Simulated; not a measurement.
Values are calculated unless marked as measured or tabulated.
How relativity changes the ionisation of the francium ion Fr11+ ([Xe] 4f14 5d8) to Fr12+ ([Xe] 4f14 5d7). Spin-unpolarised spherical Kohn-Sham, PBE, point nucleus unless stated (finite: rms radius 5.6951 fm), a radial shooting solver on a logarithmic mesh with Libxc functionals. A level marked "c x" has the speed of light scaled by that factor and shares open shells by 2j + 1; other Dirac levels either fill j = l - 1/2 first or share by 2j + 1.

level                               E(Fr11+) (hartree)  E(Fr12+) (hartree)  IE (eV)   HOMO  <r> HOMO (bohr)
non-rel.                                   -22447.0729         -22438.6568   229.01     5d           0.9618
scalar-rel.                                -24225.1138         -24216.7858   226.62     5d           0.9651
scalar-rel., finite nucleus                -24214.9167         -24206.5884   226.62     5d           0.9651
Dirac, 2j+1 shares                         -24295.1928         -24286.8715   226.43  5d5/2           0.9758
Dirac, low j first                         -24295.3624         -24287.1359   223.86  5d5/2           0.9762
Dirac, 2j+1 shares, finite nucleus         -24284.8324         -24276.5108   226.44  5d5/2           0.9757
Dirac, c x 1.5                             -23165.4187         -23157.0417   227.95  5d5/2           0.9673
Dirac, c x 2                               -22835.1620         -22826.7674   228.43  5d5/2           0.9648
Dirac, c x 10                              -22461.8948         -22453.4795   228.99  5d5/2           0.9619

NIST Atomic Spectra Database: 222 eV (theoretical). The relativistic part of the total energy of Fr11+ is -1838 hartree (Dirac, 2j+1 shares, finite nucleus), 8.2 % of the non-relativistic value. Spin polarisation and multiplet splitting of open shells are left out at every level.

Beside tabulated values, note that relativity, absent from the non-relativistic runs, is large for the heavy elements, and spin-unpolarised runs miss the spin-polarisation part of the exchange energy of open shells, and scalar-relativistic runs lack spin-orbit coupling.

Time and hardware: 18 timed runs behind this needed 0.11 to 0.17 s of wall time each (median 0.16 s), on one thread (processor not recorded).
